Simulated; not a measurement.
Sm(SMe)3 (C3H9S3Sm): single points at one geometry.

```yaml
crystal:
  periodic: [false, false, false]
  atoms:
    - {symbol: Sm, position_ang: [0.204742, 0.985729, 1.136633]}
    - {symbol: S, position_ang: [2.685093, 0.190715, 0.546983]}
    - {symbol: C, position_ang: [1.817790, -0.569127, -0.883167]}
    - {symbol: H, position_ang: [0.693303, -0.504486, -0.846664]}
    - {symbol: H, position_ang: [2.039560, -1.654334, -0.935349]}
    - {symbol: H, position_ang: [2.141373, -0.090371, -1.828924]}
    - {symbol: S, position_ang: [-0.350899, 3.332535, 0.019122]}
    - {symbol: C, position_ang: [-1.554851, 2.344522, -0.953115]}
    - {symbol: H, position_ang: [-1.579661, 1.248367, -0.695069]}
    - {symbol: H, position_ang: [-1.320933, 2.411476, -2.034470]}
    - {symbol: H, position_ang: [-2.585697, 2.717126, -0.788695]}
    - {symbol: S, position_ang: [-1.625878, -0.966055, 0.926308]}
    - {symbol: C, position_ang: [-0.348535, -2.159904, 1.492550]}
    - {symbol: H, position_ang: [0.651813, -1.691223, 1.681599]}
    - {symbol: H, position_ang: [-0.192834, -2.948932, 0.728098]}
    - {symbol: H, position_ang: [-0.674394, -2.646027, 2.434151]}
basis:
  gaussian: {orbitals: def2-TZVP, initial_orbitals: start.molden}
magnetization: {spin_polarized: true, initial_magnetization: 5}
hamiltonian: {xc: pbe0, dispersion: d4}
scf: {omitted_lower_state_checks: [starts]}
output: {forces: true, orbitals: {seedname: orbitals}}
```

The file start.molden holds the orbitals of an earlier run on this structure, at another level or in another basis.

```sh
$ dft run in.yaml --threads 4 --pin off --events-out ev --progress --plain --max-ram 6963MiB
```

Shortened log:

```
Functional definition: PBE0
basis functions trapped inside cores are left out: 1
2671 factors; their error is unknown
mean field evaluation 1: about -53653.6385 eV, gradient 1.2e2 eV
mean field evaluation 2: about -53657.5059 eV, gradient 4.6e0 eV
mean field evaluation 4: about -53657.7617 eV, gradient 3.5e-1 eV
mean field evaluation 8: about -53657.7652 eV, gradient 2.0e-3 eV
mean field evaluation 16: about -53657.7652 eV, gradient 1.2e-5 eV
mean field -53657.76515255 eV, -1971.8864988166 hartree, gradient 3.0e-7 eV, S^2 8.901898; 0 other end points of the search recorded, 0 dependent functions left out
reference -53657.76520586 eV, -1971.8865007759 hartree; 57, 52 occupied and 293, 298 virtual orbitals, 2671 factors
Total energy: -53658.19052204 eV, -1971.9021308571 hartree
Atom 0 at     0.204742     0.985729     1.136633 Å, force     0.013386    -0.099962    -0.692367 eV/Å
Atom 1 at     2.685093     0.190715     0.546983 Å, force    -0.749216     0.044660    -0.143157 eV/Å
Atom 2 at     1.817790    -0.569127    -0.883167 Å, force    -0.020254    -0.173633    -0.226364 eV/Å
Atom 3 at     0.693303    -0.504486    -0.846664 Å, force     0.490885    -0.014809    -0.020566 eV/Å
Atom 4 at     2.039560    -1.654334    -0.935349 Å, force    -0.125321     0.591149     0.065224 eV/Å
Atom 5 at     2.141373    -0.090371    -1.828924 Å, force    -0.181066    -0.209737     0.549960 eV/Å
Atom 6 at    -0.350899     3.332535     0.019122 Å, force    -0.114827    -0.778337     0.086475 eV/Å
Atom 7 at    -1.554851     2.344522    -0.953115 Å, force    -0.241009    -0.074679    -0.164187 eV/Å
Atom 8 at    -1.579661     1.248367    -0.695069 Å, force     0.014794     0.512589    -0.122352 eV/Å
Atom 9 at    -1.320933     2.411476    -2.034470 Å, force    -0.066917    -0.037380     0.602214 eV/Å
Atom 10 at    -2.585697     2.717126    -0.788695 Å, force     0.561888    -0.196083    -0.045175 eV/Å
Atom 11 at    -1.625878    -0.966055     0.926308 Å, force     0.699574     0.206243     0.204461 eV/Å
Atom 12 at    -0.348535    -2.159904     1.492550 Å, force     0.145088    -0.291604     0.104204 eV/Å
Atom 13 at     0.651813    -1.691223     1.681599 Å, force    -0.504237    -0.249690    -0.102158 eV/Å
Atom 14 at    -0.192834    -2.948932     0.728098 Å, force    -0.085898     0.477162     0.393618 eV/Å
Atom 15 at    -0.674394    -2.646027     2.434151 Å, force     0.163130     0.294110    -0.489831 eV/Å
Dipole moment:    -0.072734    -0.192764     0.413581 e Å
Checks for a lower state left out: starts
```

Run time 15 min (4 threads of Arm Neoverse V2 on a shared host), peak host memory 2.5 GiB.

Geometry: PBE-D4/def2-SVP.

In the def2 sets Sm takes a core potential; there is no spin–orbit coupling. With an open 4f shell the SCF may have ended on a state above the lowest. The charge 0 sextet is spin-contaminated (final ⟨S²⟩ up to 8.90, 8.75 for a pure state).
